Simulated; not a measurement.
Saddle point of CH$_{3}$ClF$_{3}$Si, doublet (CF₃ ([F][C]([F])[F]) + SiH₃Cl ([SiH3][Cl]) → CHF₃ ([F][CH]([F])[F]) + SiH₂Cl ([SiH2][Cl]); bonds formed: H1–C4; bonds broken: H1–Si2), PBE0-D4/def2-TZVP structure:

H1  (-0.007, 0.032, 0.098)
Si2  (0.649, -1.428, 0.071)
Cl3  (0.766, -2.017, -1.890)
C4  (-0.675, 1.508, 0.070)
F5  (-1.868, 1.419, -0.484)
F6  (-0.777, 1.945, 1.312)
F7  (0.102, 2.308, -0.634)
H8  (2.016, -1.383, 0.644)
H9  (-0.207, -2.385, 0.813)
(Å)

Energies are electronic, without zero-point energy. Barriers and step energies count from the start structure reached by relaxing down the imaginary mode; all methods use the PBE0-D4 structures, on which another method's saddle can fall below an end. Program: an electronic-structure code. Basis: def2-TZVPP, with def2-QZVPP for the basis limit. Cores are frozen in the correlated methods; orbitals are unrestricted. B3LYP uses VWN-RPA correlation. Extrapolation: Hartree–Fock as exp(−7.88 √X), correlation as X^−2.97.

| method | barrier (kcal/mol) | step energy (kcal/mol) |
| --- | --- | --- |
| SPW92 | -3.97 | -19.60 |
| PBE-D4 | 1.33 | -17.66 |
| BLYP-D4 | 2.83 | -16.51 |
| r2SCAN-D4 | ? | -15.73 |
| B97M-V | 4.01 | -17.30 |
| PBE0-D4 | 4.63 | -17.46 |
| B3LYP-D4 | 5.14 | -16.63 |
| r2SCAN0-D4 | 6.67 | -15.76 |
| BHLYP-D4 | ? | -16.04 |
| CAM-B3LYP-D4 | 6.58 | -16.37 |
| wB97X-V | 6.99 | -15.55 |
| wB97M-V | 7.26 | -16.94 |
| B2PLYP | 7.43 | -16.85 |
| PBE-QIDH | 7.92 | -17.51 |
| RPA on PBE | 9.40 | -17.69 |
| HF | 17.98 | -12.99 |
| MP2 | ? | -18.73 |
| CCSD | 10.00 | -17.38 |
| CCSD(T) | 8.72 | -17.67 |

Task: Fill in the withheld barriers. (To be estimated.)

Result: By the calculation: r2SCAN-D4 4.45; MP2 10.01; BHLYP-D4 8.72 kcal/mol. Each is the energy of the saddle less that of the start structure, by the same method.

For comparison, the barrier by CCSD(T) at an estimated basis limit (MP2 extrapolated from triple and quadruple zeta, plus CCSD(T) − MP2 in triple zeta) is 8.40 kcal/mol.

No T1 diagnostic of these runs exceeds 0.015. ⟨S²⟩ of the unrestricted Hartree–Fock references: 0.75 to 0.77 (a pure state has 0.75). The end structure is not quite a true minimum (one mode of 51i cm⁻¹).

Radical steps of this kind take place in plasma deposition and etching.

Labels in which every atom is bracketed show which atoms are joined, not bond orders.

For scale, one of the runs: CCSD(T)/def2-TZVPP, 250 basis functions (an equivalent command: `dft run in.yaml --threads 2 --backend cuda`). Time: 12 s of wall clock on 2 CPU threads and a share of one NVIDIA H100; the host was shared. Peak host memory: 0.88 GiB.
